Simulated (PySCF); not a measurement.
Broadened absorption spectrum of C5H8Se

Species: C₅H₈Se.
SMILES: `C1=C[Se]CCC1`

Method used: TDDFT PBE0/def2-SVPD, vertical, gas phase, core orbitals frozen in the response in PySCF 2.14.0, density-fitted response routines. The structure is a single PBE0-D3(BJ)/def2-SVP conformer in the gas phase; no vibrational or solvent corrections. The PBE0/def2-SVPD calculation is non-relativistic and has no spin–orbit coupling, an omission that weighs most on selenium.

Computed states:

```json
{"state": "S1", "E (eV)": "4.54", "f": "0.0052"}
{"state": "S2", "E (eV)": "5.13", "f": "0.098"}
{"state": "S3", "E (eV)": "5.35", "f": "0.031"}
{"state": "S4", "E (eV)": "5.77", "f": "0.060"}
{"state": "S5", "E (eV)": "6.05", "f": "0.019"}
{"state": "S6", "E (eV)": "6.09", "f": "0.0003"}
{"state": "S7", "E (eV)": "6.30", "f": "0.0072"}
{"state": "S8", "E (eV)": "6.80", "f": "0.020"}
{"state": "S9", "E (eV)": "7.06", "f": "0.020"}
{"state": "S10", "E (eV)": "7.11", "f": "0.0049"}
```

Each state is given a Gaussian of 0.4 eV full width at half maximum, with ε(max) = 2.175×10⁸ f / Δν̃ (Δν̃ the width in cm⁻¹). The cross-section is σ = 3.8235×10⁻²¹ ε cm², given in Mb (10⁻¹⁸ cm²). The width is an assumption, not a result. The curve ends short of the highest state used, and states not computed would add to its high-energy end.

Q: What does the envelope look like, and where are its maxima?

A: 
(λ (nm), σ (Mb)): (190.6, 2.26), (196.0, 3.40), (201.4, 6.73), (206.8, 11.74), (212.2, 16.81), (217.6, 15.78), (223.0, 11.87), (228.4, 14.57), (233.9, 23.43), (239.3, 29.29), (244.7, 25.61), (250.1, 15.58), (255.5, 6.90), (260.9, 2.69), (266.3, 1.54), (271.7, 1.42), (277.2, 1.27), (282.6, 0.92), (288.0, 0.54), (293.4, 0.26), (298.8, 0.10), (304.2, 0.03), (309.6, 0.01), (315.0, 0.00)

Maxima: 240 nm (5.17 eV), ε about 7700, made up of S2 (85%) and S3 (15%); 214 nm (5.79 eV), ε about 4500, made up of S4 (89%) (ε in L mol⁻¹ cm⁻¹; maxima over ε = 5, shares over 10%). At its high-energy end, 6.51 eV, the curve is still rising (ε about 600, from S7 and S8).

Q: On this curve, what absorbance would a 10⁻³ mol/L sample give at 280 nm over a 1 cm path?

A: 280 nm is 4.428 eV, where ε is about 290 L mol⁻¹ cm⁻¹, so A = ε c l ≈ 0.29 (Beer–Lambert, with the gas-phase spectrum and the assumed width).

Q: Coming from long wavelengths, where does ε first pass 100 L mol⁻¹ cm⁻¹?

A: At about 291 nm (4.27 eV), 0.27 eV below S1.

Q: What would ε be at 5.17 eV, the highest of these maxima, with half the width (0.2 eV)?

A: About 12500 L mol⁻¹ cm⁻¹ against 7690, a factor of about 1.6; a lone state at its own centre would give exactly 2.

All these states lie below the vertical ionisation energy of 7.71 eV (ΔSCF).

Hardware: an Arm Neoverse V2 with one thread, shared host with 96 logical CPUs at a one-minute load of 44. Cost: 66 s of wall time (grids of density and orbitals included), 0.95 GiB resident at most.
